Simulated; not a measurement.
Problem. Fm LXVIII, 33 electrons, occupied as [Ar] 3d10 4s2 4p3. Method: scalar-relativistic Kohn-Sham, PBE, spin-polarised, spherical densities, point nucleus; open shells are filled with parallel spins first (spin-orbit coupling, left out, can overturn this in heavy ions); computed with a radial shooting solver on a logarithmic mesh with Libxc functionals. Some entries of the table are withheld. Estimate them.

| orbital | occ. | eigenvalue (eV) | <r^2> (bohr^2) |
|---|---|---|---|
| 1s up | 1 | -147345.9 | 0.0002038 |
| 1s down | 1 | -147340.7 | 0.0002038 |
| 2s up | 1 | -31928.84 | 0.003003 |
| 2s down | 1 | -31925.94 | 0.003003 |
| 2p up | 3 | -26447.07 | 0.002830 |
| 2p down | 3 | -26442.83 | 0.002830 |
| 3s up | 1 | -11256.58 | 0.01876 |
| 3s down | 1 | -11252.09 | 0.01875 |
| 3p up | 3 | (1) | (2) |
| 3p down | 3 | (3) | (4) |
| 3d up | 5 | -8663.350 | 0.01707 |
| 3d down | 5 | -8658.678 | 0.01705 |
| 4s up | 1 | -5506.436 | 0.07238 |
| 4s down | 1 | -5484.153 | 0.07234 |
| 4p up | 3 | -4942.476 | 0.08136 |
| 4p down | 0 | -4919.893 | 0.08143 |

Solution. 
(1) 3p up eigenvalue (eV): -9744.560
(2) 3p up <r^2> (bohr^2): 0.02065
(3) 3p down eigenvalue (eV): -9739.490
(4) 3p down <r^2> (bohr^2): 0.02063

The run behind this took 0.19 s of wall time on one thread (processor not recorded).
